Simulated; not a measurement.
Problem. Species: the rutherfordium ion Rf2+. Configuration: [Rn] 5f14 7s2 (the NIST ground configuration). Calculated with a radial shooting solver on a logarithmic mesh with Libxc functionals: scalar-relativistic Kohn-Sham, OLYP, spin-polarised, spherical densities, point nucleus. Some entries of the table are withheld. Estimate them.

| orbital | occ. | eigenvalue (hartree) | <1/r> (bohr^-1) |
|---|---|---|---|
| 1s | 2 | -5818.058 | 158.3 |
| 2s | 2 | -1144.309 | 37.29 |
| 2p | 6 | -898.0942 | (1) |
| 3s | 2 | -300.3834 | (2) |
| 3p | 6 | -233.9632 | 11.05 |
| 3d | 10 | -187.9313 | 10.07 |
| 4s | 2 | -82.39294 | 5.908 |
| 4p | 6 | -60.85756 | 4.964 |
| 4d | 10 | (3) | 4.469 |
| 4f | 14 | -26.01734 | 4.127 |
| 5s | 2 | -20.06252 | 2.758 |
| 5p | 6 | -13.07508 | 2.304 |
| 5d | 10 | -6.93965 | 1.944 |
| 6s | 2 | -3.56228 | 1.181 |
| 6p | 6 | -1.91233 | 0.9025 |
| 5f | 14 | -1.34820 | 1.415 |
| 7s | 2 | (4) | 0.4442 |
| 6d | 0 | -0.66024 | 0.5716 |
| 7p | 0 | -0.46056 | 0.3213 |

Solution. 
(1) 2p <1/r> (bohr^-1): 28.35
(2) 3s <1/r> (bohr^-1): 13.49
(3) 4d eigenvalue (hartree): -43.30851
(4) 7s eigenvalue (hartree): -0.73327

The run behind this needed 0.48 s of wall time on one thread (processor not recorded).
